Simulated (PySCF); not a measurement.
Static response to an electric field

Compound: C3H11NOSi3.
Numbering: `[CH:1]#[C:2][SiH2:3][N:4]([SiH3:5])[SiH2:6][O:7][CH3:8]` (hydrogens: H9 on C1; H10, H11 on Si3; H12, H13, H14 on Si5; H15, H16 on Si6; H17, H18, H19 on C8)

Geometry (PBE0-D3(BJ)/def2-SVP, Å), atoms numbered from 1 in this order:
```
atom  x, y, z in Å
C1    -0.3614    2.1950    2.0601
C2    -0.6617    1.5985    1.0422
Si3   -1.1232    0.6539   -0.4675
N4    -0.5556   -1.0010   -0.3550
Si5   -1.6770   -2.3424   -0.4736
Si6    1.1424   -1.2344   -0.0419
O7     1.8300    0.2111   -0.4880
C8     2.7599    0.9692    0.2357
H9    -0.0998    2.7272    2.9576
H10   -2.6143    0.5804   -0.5316
H11   -0.6224    1.3781   -1.6654
H12   -0.9072   -3.5950   -0.2035
H13   -2.7770   -2.2194    0.5292
H14   -2.2925   -2.4356   -1.8327
H15    1.6579   -2.3658   -0.8650
H16    1.4516   -1.4909    1.3996
H17    2.8264    1.9679   -0.2209
H18    3.7654    0.5136    0.2108
H19    2.4563    1.0960    1.2896
```

Level: CAM-B3LYP/def2-SVPD (PySCF), static field, nuclei fixed, core orbitals frozen in the response. The polarisability tensor in these axes (au):

```
x   121.04   7.51   7.15
y     7.51 126.39  14.17
z     7.15  14.17 113.50
```

Task: What are the eigenvalues, a third of the trace, and Δα (Δα² = ½Σ(αi − αj)² over the three pairs)?

Result: Principal values 104.10, 116.04 and 140.79 au; mean 120.31 au = 17.83 Å³ = 19.84 × 10⁻⁴⁰ C²·m²/J; Δα = 32.41 au (27 % of the mean).

Task: What is the dipole moment, and where does it point?

Result: (1.06, 0.39, 1.17) D, 1.63 D in size, pointing from the negative to the positive side. Measured along this direction, the outermost atoms are H14 at the negative end and H19, H18 and H9 at the positive end.

Task: Orientational against electronic polarisability at 298 K (dilute gas, rigid molecules)?

Result: In Gaussian units μ²/3kT = 21.54 Å³ against 17.83 Å³, a ratio of 1.21; the Debye molar polarisation (4π/3)N_A(α + μ²/3kT) is 99.3 cm³/mol, leaving out the vibrational part.

Task: Molar refractivity from α?

Result: Lorentz–Lorenz: R = (4π/3)N_A α = 2.5225 cm³/(mol·Å³) × 17.83 Å³ = 45.0 cm³/mol, in the limit of long wavelengths.

Task: What would n − 1 = 2πNα be for an ideal gas of these molecules at 400 K and 1 atm, electronic part alone?

Result: N = p/kT = 1.8347 × 10¹⁹ cm⁻³, so n − 1 = 2π × N × 17.83 × 10⁻²⁴ cm³ = 2055 × 10⁻⁶ at long wavelengths.

Task: Sum over states: ᾱ = Σ f/ω², ω in Eh. What share falls to these 10 lowest TDDFT singlets (eV, f)? 5.92, 0.0002; 6.20, 0.0026; 6.27, 0.0006; 6.48, 0.0042; 7.01, 0.0060; 7.19, 0.0304; 7.53, 0.0149; 7.58, 0.0075; 7.71, 0.0267; 7.82, 0.0182.

Result: They add up to 1.51 au, 1.3 % of the 120.31 au; the largest single term is 0.43 au, from the state at 7.19 eV. Terms in order: 0.00, 0.05, 0.01, 0.07, 0.09, 0.43, 0.19, 0.10, 0.33, 0.22 au. Higher excitations give the rest. The strengths listed sum to 0.111.

Isolated species at its PBE0-D3(BJ)/def2-SVP geometry (one conformer only).

Timing: the TDDFT CAM-B3LYP/def2-SVPD run behind this (19 atoms in its input) took 15 min of wall time on one thread of Arm Neoverse N1, with a peak memory of 1.4 GiB. The host was shared with other jobs, which can slow a run.
